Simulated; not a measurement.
Consider the ligand exchange at the Si–C bond: `[SiH3]C[O][SnH3]` + `N=C[O][AlH2]` → `[AlH2][O]/C=N\[SiH3]` + `C[O][SnH3]`.

Computed with an electronic-structure code on PBE0-D4/def2-TZVP structures; ΔE is electronic, products minus reactants. CBS: MP2 limit from def2 TZ/QZ plus the TZ coupled-cluster correction, frozen cores. Functionals use def2-TZVPP. B3LYP here is the variant with VWN-RPA as its local correlation; programs differ in this. Elements past krypton have def2 core potentials. For Sn outer-core shells are correlated without core-valence functions, which leaves a few kJ/mol of doubt a bond. Each species was taken in one conformer, which may not be the lowest.

```json
{"level": "r2SCAN-D4", "ΔE (kcal/mol)": "-14.4", "difference from CCSD(T)/CBS": "-0.6"}
{"level": "ωB97M-V", "ΔE (kcal/mol)": "-14.0", "difference from CCSD(T)/CBS": "-0.2"}
{"level": "B2PLYP", "ΔE (kcal/mol)": "-14.9", "difference from CCSD(T)/CBS": "-1.1"}
{"level": "PBE0", "ΔE (kcal/mol)": "-13.5", "difference from CCSD(T)/CBS": "0.3"}
{"level": "B3LYP", "ΔE (kcal/mol)": "-14.5", "difference from CCSD(T)/CBS": "-0.7"}
{"level": "CCSD/def2-TZVPP", "ΔE (kcal/mol)": "-14.1", "difference from CCSD(T)/CBS": "-0.3"}
{"level": "CCSD(T)/def2-TZVPP", "ΔE (kcal/mol)": "-13.9", "difference from CCSD(T)/CBS": "-0.1"}
{"level": "SCS-MP2/def2-QZVPP", "ΔE (kcal/mol)": "-15.3", "difference from CCSD(T)/CBS": "-1.5"}
{"level": "HF/CBS(def2)", "ΔE (kcal/mol)": "-16.9", "difference from CCSD(T)/CBS": "-3.1"}
{"level": "MP2/CBS(def2)", "ΔE (kcal/mol)": "-15.1", "difference from CCSD(T)/CBS": "-1.3"}
{"level": "CCSD(T)/CBS", "ΔE (kcal/mol)": "-13.8", "difference from CCSD(T)/CBS": "0"}
```

Largest T1 diagnostic among the species: 0.015.

In def2-TZVPP, CCSD(T) changes the Hartree–Fock value by +2.9 kcal/mol (the triples alone add +0.2 kcal/mol) and MP2 changes it by +1.6 kcal/mol. From PBE to PBE0 (25 % exact exchange), in def2-TZVPP and without D4, ΔE moves by −0.8 kcal/mol.

CCSD(T)/CBS has its own doubt, a few kJ/mol and more with outer-core shells, so smaller differences from it don't rank the levels.

Wall times of runs on species here (8 to 12 atoms): PBE0-D4/def2-TZVPP single point (4 runs), 2.5 to 5.5 s each on 2 to 4 threads; r2SCAN-D4/def2-TZVPP single point (4 runs), 3.8 to 8.5 s each on 2 to 4 threads; wB97M-V/def2-TZVPP single point (4 runs), 9.5 to 20 s each on 2 to 4 threads; MP2/def2-QZVPP single point (4 runs), 16 to 37 s each on 2 to 4 threads; PBE0-D4/def2-TZVP vibrational analysis (2 runs), 99 s to 1.7 min each on 2 threads; CCSD(T)/def2-TZVPP single point (4 runs), 52 s to 5.3 min each on 2 to 4 threads. They ran on Arm Neoverse N1 or Arm Neoverse V1 (where recorded). Some hosts were shared, so the times are rough. The program was a development build.
